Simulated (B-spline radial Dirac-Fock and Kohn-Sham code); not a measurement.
## Total and shell-resolved photoionisation of Bh³⁺

System: Bh³⁺, configuration [Rn] 5f14 6d4 (predicted ground configuration).

Level of theory: the independent-particle Dirac-Slater model, thresholds from Dirac-Fock; a radial atomic solver.

Computed thresholds (eV): K 168873.1, L1 33814.8, L2 32769.6, L3 24487.0, M1 9044.8, M2 8560.8, M3 6565.3, M4 5830.3, M5 5473.4, N1 2574.3, N2 2344.3, N3 1782.3, N4 1426.6, N5 1331.4, N6 862.4, N7 835.7, O1 668.4, O2 568.0, O3 416.2, O4 268.7, O5 246.3, O6 74.33, O7 70.33, P1 138.3, P2 103.0, P3 73.80, P4 36.04, P5 34.27.

```
photon energy (eV)  total (b)  K (%)  L (%)  M (%)  N (%)  O (%)  P (%)
              78.4  8.054e+06      –      –      –      –   72.5   27.5
               167  1.316e+07      –      –      –      –   95.0    5.0
               184  7.717e+06      –      –      –      –   93.4    6.6
               198  4.826e+06      –      –      –      –   91.2    8.8
               230  1.616e+06      –      –      –      –   81.3   18.7
               234  1.411e+06      –      –      –      –   79.3   20.7
               309     761000      –      –      –      –   77.5   22.5
               336     692300      –      –      –      –   78.5   21.5
               349     693300      –      –      –      –   79.8   20.2
               505  1.082e+06      –      –      –      –   92.5    7.5
               963  4.340e+06      –      –      –   82.8   16.4    0.8
              6730     297400      –      –   71.1   23.0    5.4    0.5
              9340     142000      –      –   73.0   21.3    5.2    0.6
             15500      39940      –      –   72.8   21.1    5.4    0.7
             19200      23230      –      –   72.8   21.0    5.4    0.8
             23300      14210      –      –   72.8   20.9    5.5    0.8
             25400      25530      –   55.3   32.5    9.3    2.5    0.4
             41300      12140      –   73.2   19.5    5.6    1.5    0.3
             41900      11700      –   73.2   19.4    5.6    1.5    0.3
             61100       4504      –   73.9   18.9    5.4    1.5    0.3
             67200       3530      –   74.0   18.9    5.4    1.5    0.3
             71100       3053      –   74.0   18.9    5.4    1.5    0.3
            140000      524.1      –   74.4   18.6    5.3    1.5    0.3
            158000      382.7      –   74.4   18.5    5.3    1.5    0.3
```

Run: 9.8 s of CPU time on 1 thread of Intel(R) Xeon(R) Platinum 8488C (shared host), peak memory 0.51 GiB.
